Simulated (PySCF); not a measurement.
## $^{17}$O chemical shifts

Level of theory: GFN2-xTB structure, GIAO PBE0/pcSseg-1 shieldings, in PySCF 2.14.0 with density-fitted response routines (no relativistic terms, averaged over atoms made equivalent by symmetry, fast rotation or ring inversion, isolated molecule, one conformer).

Shieldings were converted by a linear fit to measured shifts: $^{17}$O: δ = 266.70 − 0.911σ (rms 10.7 ppm, 155 shifts, 12.2 ppm with the 3 outliers that the fit left out vs liquid water, solution or neat liquid). A few per cent of atoms miss by over 2 rms, more outside the fitted compound classes.

(1) Give the $^{17}$O shifts of `CC(=O)N[SiH]1CCOCC1`, `CO[SiH2]OCC(=O)O[SiH3]`, `CC[C@@]1(/C=N/C)CO[SiH2]O1`, `C[P@@](=O)(O)C(F)=C(F)F`.

(2) Match the shifts 681.1, 626.3, 586.2, 313.8 ppm to `O=C1CCCN1C1C[SiH2]C1`, `C#CCC1CC(=O)C1`, `C=C(C)[C@H]1C[SiH2]C1=O`, `Cc1cpc(F)nc1C=O`.

Results:

(1) 
| compound | environment | δ (ppm) |
| --- | --- | --- |
| [CH3:1][C:2](=[O:3])[NH:4][SiH:5]1[CH2:6][CH2:7][O:8][CH2:9][CH2:10]1 | O3: amide-type carbonyl oxygen | 369.9 |
| [CH3:1][C:2](=[O:3])[NH:4][SiH:5]1[CH2:6][CH2:7][O:8][CH2:9][CH2:10]1 | O8: ether oxygen | 11.8 |
| [CH3:1][O:2][SiH2:3][O:4][CH2:5][C:6](=[O:7])[O:8][SiH3:9] | O7: carbonyl oxygen | 357.8 |
| [CH3:1][O:2][SiH2:3][O:4][CH2:5][C:6](=[O:7])[O:8][SiH3:9] | O8: oxygen bonded to C, Si | 132.7 |
| [CH3:1][O:2][SiH2:3][O:4][CH2:5][C:6](=[O:7])[O:8][SiH3:9] | O2: oxygen bonded to C, Si | -24.4 |
| [CH3:1][O:2][SiH2:3][O:4][CH2:5][C:6](=[O:7])[O:8][SiH3:9] | O4: oxygen bonded to C, Si | -28.7 |
| [CH3:1][CH2:2][C@@:3]1(/[CH:4]=[N:5]/[CH3:6])[CH2:7][O:8][SiH2:9][O:10]1 | O10: oxygen bonded to C, Si, in a 5-membered ring | 22.0 |
| [CH3:1][CH2:2][C@@:3]1(/[CH:4]=[N:5]/[CH3:6])[CH2:7][O:8][SiH2:9][O:10]1 | O8: oxygen bonded to C, Si, in a 5-membered ring | -3.9 |
| [CH3:1][P@@:2](=[O:3])([OH:4])[C:5]([F:6])=[C:7]([F:8])[F:9] | O3: P=O oxygen | 112.9 |
| [CH3:1][P@@:2](=[O:3])([OH:4])[C:5]([F:6])=[C:7]([F:8])[F:9] | O4: oxygen bonded to P, H | 67.2 |

(2) 681.1: C=C(C)[C@H]1C[SiH2]C1=O (carbonyl oxygen); 626.3: Cc1cpc(F)nc1C=O (aldehyde oxygen); 586.2: C#CCC1CC(=O)C1 (ketone oxygen); 313.8: O=C1CCCN1C1C[SiH2]C1 (amide-type carbonyl oxygen).

In solution the two oxygens of a carboxylic acid give one averaged line by proton exchange, and hydrogen bonding shields acid and N–H amide carbonyl oxygens by tens of ppm; neither is in these numbers.

Cost: 8 timed runs behind this (PBE0/pcSseg-1 NMR shielding; inputs of 13 to 23 atoms) took 39 s to 2.7 min of wall time each (median 76 s), on one thread of various Arm Neoverse and Intel Xeon processors (where recorded). Some hosts were shared with other jobs.
